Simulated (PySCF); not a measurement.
# How a change of structure moves an absorption spectrum

Level of theory: TDDFT CAM-B3LYP/def2-SVPD, vertical, gas phase, core orbitals frozen in the response in PySCF. Geometries: PBE0-D3(BJ)/def2-SVP; one conformer of each isolated species. Triplets are in the Tamm–Dancoff approximation. Atoms past krypton carry core potentials; spin–orbit coupling is left out.

Parent: Cu(PH3)Cl (`[PH3]->[Cu][Cl]`), with lowest singlet excitation energy 5.29 eV, HOMO energy -8.49 eV, LUMO energy -0.05 eV, S1–T1 gap 0.25 eV. Its spectrum: 5.29 eV (f 0.000); 5.34 eV (f 0.000 summed over 2 states); 5.46 eV (f 0.051 summed over 2 states); 5.69 eV (f 0.069 summed over 2 states); 5.71 eV (f 0.107).

Shifts from the parent:

```
            change                 SMILES  Δ S1 (eV)  Δ HOMO (eV)  Δ LUMO (eV)  Δ S1−T1 (eV)
anion: Cl to vinyl      C=[CH][Cu]<-[PH3]      -0.93        +1.21        +0.23         +0.24
   anion: Cl to OH        [OH][Cu]<-[PH3]      -0.63        +0.71        +0.23         -0.05
  anion: Cl to CF3  F[C](F)(F)[Cu]<-[PH3]      -0.56        +0.36        -0.23         +0.23
    anion: Cl to F         [F][Cu]<-[PH3]      -0.08        -0.32        +0.15         +0.18
    anion: Cl to H         [H][Cu]<-[PH3]      -0.80        +1.04        +0.22         +0.29
   anion: Cl to Br        [PH3]->[Cu][Br]      -0.20        +0.41        -0.03         -0.04
 anion: Cl to SiH3      [SiH3][Cu]<-[PH3]      -0.93        +1.18        -0.08         +0.39
   anion: Cl to CN       N#[C][Cu]<-[PH3]       0.00        -0.75        -0.38         +0.23
```

Task: Predict the same shifts for this change: anion: Cl to I (`[PH3]->[Cu][I]`).

Result: Δ lowest singlet excitation energy -0.55 eV, Δ HOMO energy +0.95 eV, Δ LUMO energy -0.06 eV, Δ S1–T1 gap -0.06 eV. Spectrum: 4.74 eV (f 0.000); 4.78 eV (f 0.000 summed over 2 states); 5.00 eV (f 0.051 summed over 2 states); 5.16 eV (f 0.156); 5.45 eV (f 0.086 summed over 2 states). S1 falls most with anion: Cl to vinyl (-0.93 eV), and none raises it by more than 0.03 eV. S1 is simply the lowest singlet of each species and needn't be the same kind of state throughout. Over these 9 changes the shifts of S1 and of the HOMO–LUMO gap correlate with r = 0.90.

Lowest levels of each derivative:
- `C=[CH][Cu]<-[PH3]`: 4.36 eV (f 0.035); 4.43 eV (f 0.030); 4.92 eV (f 0.001)
- `[OH][Cu]<-[PH3]`: 4.66 eV (f 0.001); 4.90 eV (f 0.035); 4.94 eV (f 0.007)
- `F[C](F)(F)[Cu]<-[PH3]`: 4.74 eV (f 0.096 summed over 2 states); 5.50 eV (f 0.006); 5.61 eV (f 0.000 summed over 2 states)
- `[F][Cu]<-[PH3]`: 5.21 eV (f 0.088 summed over 2 states); 5.39 eV (f 0.000); 5.46 eV (f 0.001 summed over 2 states)
- `[H][Cu]<-[PH3]`: 4.49 eV (f 0.148 summed over 2 states); 5.15 eV (f 0.000 summed over 2 states); 5.28 eV (f 0.005)
- `[PH3]->[Cu][Br]`: 5.09 eV (f 0.000); 5.14 eV (f 0.000 summed over 2 states); 5.37 eV (f 0.005 summed over 2 states)
- `[PH3]->[Cu][I]`: 4.74 eV (f 0.000); 4.78 eV (f 0.000 summed over 2 states); 5.00 eV (f 0.051 summed over 2 states)
- `[SiH3][Cu]<-[PH3]`: 4.37 eV (f 0.095 summed over 2 states); 5.14 eV (f 0.095); 5.25 eV (f 0.000 summed over 2 states)
- `N#[C][Cu]<-[PH3]`: 5.30 eV (f 0.096 summed over 2 states); 5.51 eV (f 0.000); 5.57 eV (f 0.000 summed over 2 states)

Cost: 10 timed runs behind this (TDDFT CAM-B3LYP/def2-SVPD; inputs of 6 to 10 atoms) took 7.7 to 55 s of wall time each (median 27 s), on one thread of Arm Neoverse V1 or Intel Xeon Platinum 8259CL (where recorded). Some hosts were shared with other jobs, which can slow a run.
